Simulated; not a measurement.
Reactions of `C[O][In]([SH])[O][SiH3]`.

Calculated with an electronic-structure code (gas phase, PBE0-D4/def2-TZVP geometries, no zero-point term in ΔE). CCSD(T)/CBS is the MP2 limit (def2-TZVPP, def2-QZVPP) plus CCSD(T) − MP2 in def2-TZVPP, frozen cores. This one scheme is used for every species. Triplets are unrestricted, without spin–orbit coupling. def2 core potentials past Kr. For Br, In outer-core shells are correlated without core-valence functions, which leaves a few kJ/mol of doubt a bond. Scalar relativity is left out up to krypton. One conformer a species, not always the lowest. Close contacts that the SMILES don't draw, and that count in the energies: H···Al 2.00 Å in `C[SiH]([AlH2])N[SiH3]`.

Order these by ΔE at CCSD(T)/CBS, lowest first. (Estimate.)
A. `C[O][In]([SH])[O][SiH3]` → `[CH2]` (triplet) + `[OH][In]([SH])[O][SiH3]`
B. `C[O][In]([SH])[O][SiH3]` + `[OH][Al]([OH])[Cl]` → `C[O][In]([SH])[Cl]` + `[OH][Al]([OH])[O][SiH3]`
C. `C[O][In]([SH])[O][SiH3]` + `O[SiH3]` → `[SiH3][O][In]([SH])[O][SiH3]` + CH₃OH
D. `C[O][In]([SH])[O][SiH3]` + HBr → `[SiH3][O][In]([SH])[Br]` + CH₃OH
E. `C[O][In]([SH])[O][SiH3]` + `C[SiH](N)[AlH2]` → `C[SiH]([AlH2])N[SiH3]` + `C[O][In]([OH])[SH]`
F. `C[O][In]([SH])[O][SiH3]` + `OC[SiH2]Cl` → `[SiH3]OC[SiH2]Cl` + `C[O][In]([OH])[SH]`
G. `C[O][In]([SH])[O][SiH3]` + H–F → `C[O][In]([F])[SH]` + `O[SiH3]`
H. `C[O][In]([SH])[O][SiH3]` + `OP[SiH3]` → `OP[SiH2][SiH3]` + `C[O][In]([OH])[SH]`

D (-1.16 eV), B (-0.70 eV), C (-0.25 eV), G (-0.06 eV), F (+0.19 eV), E (+0.32 eV), H (+1.02 eV), A (+3.84 eV).

Largest T1 diagnostic: 0.016, for `C[O][In]([F])[SH]`.

Wall-clock times of runs on species here (2 to 15 atoms): PBE0-D4/def2-TZVPP single point (20 runs), 0.15 to 12 s each on 2 to 4 threads, plus one NVIDIA H100 GPU for 3 of the runs; PBE0-D4/def2-TZVP vibrational analysis (12 runs), 1.2 s to 2.9 min each on 2 to 4 threads, plus one NVIDIA H100 GPU for one of the runs. They ran on various AMD EPYC, Arm Neoverse and Intel Xeon processors (where recorded). Some hosts and some GPUs were shared with other jobs. The program was a development build.
